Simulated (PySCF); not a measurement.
**C₆ coefficients of unlike pairs at UHF**

Calculated with PySCF 2.14 from the dipole response of each species, C₆(A,B) = (3/π) ∫ α_A(iu) α_B(iu) du, in atomic units, from isotropic polarisabilities. For ions this is the dispersion term alone; charge-induced terms of lower order in 1/R come first.

```tsv
species	configuration	basis	relativity	α (bohr³)	C₆ (like pair)
Rn²⁺	[Xe] 4f14 5d10 6s2 6p4 (3P)	aug-cc-pV5Z-PP with ECP60MDF (8s8p6d4f3g2h)	core potential	15.23	129.0
P²⁺	[Ne] 3s2 3p1 (2P)	aug-cc-pwCVDZ (6s5p3d)	none	9.593	35.38
Mn⁺	[Ar] 3d5 4s1 (7S)	aug-cc-pVDZ-DK (7s6p4d2f)	spin-free X2C	38.60	212.4
Au²⁺	[Xe] 4f14 5d9 (2D)	x2c-TZVPPall with one added diffuse shell each of s, p, d, f type (12s8p8d4f1g)	spin-free X2C	8.099	52.28
```

Q: Estimate C₆ for Mn⁺ with Rn²⁺.

A: The integral gives 142.0. The combination rule 2 C_A C_B / (C_A α_B/α_A + C_B α_A/α_B) gives 133.4 and the geometric mean 165.6.

No spin-orbit coupling is included, so Rn²⁺, close to jj coupling, stand for model states.

The other pairs:

```csv
pair,C₆
"P²⁺, Rn²⁺",66.19
"Au²⁺, P²⁺",39.94
"Mn⁺, P²⁺",79.83
"Au²⁺, Mn⁺",82.60
"Au²⁺, Rn²⁺",80.79
```
